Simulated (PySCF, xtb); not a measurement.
Sn(Me)(NH2)3 (CH9N3Sn), SMILES [CH3][Sn]([NH2])([NH2])[NH2]. One conformer was computed; it need not be the lowest.

Harmonic wavenumbers (cm⁻¹) from GFN2-xTB (xtb) at its own minimum, in rising order: 45, 100, 102, 116, 125, 137, 139, 153, 176, 395, 488, 499, 512, 642, 684, 697, 703, 730, 757, 778, 783, 1252, 1441, 1447, 1488, 1495, 1500, 3044, 3054, 3063, 3401, 3405, 3406, 3429, 3432, 3433.

Task: What does B3LYP-D3(BJ)/def2-SVP (PySCF) give at its own minimum? (An estimate is asked for; the answer gives what the named calculation found.)

Result: 12, 110, 131, 134, 146, 148, 172, 203, 240, 503, 511, 525, 538, 601, 619, 621, 729, 732, 801, 846, 851, 1205, 1434, 1440, 1533, 1535, 1537, 3047, 3154, 3158, 3497, 3497, 3505, 3591, 3591, 3600. Paired by order, the mean absolute difference is 55 cm⁻¹ and the zero-point energies are 67.3 and 69.3 kcal/mol.
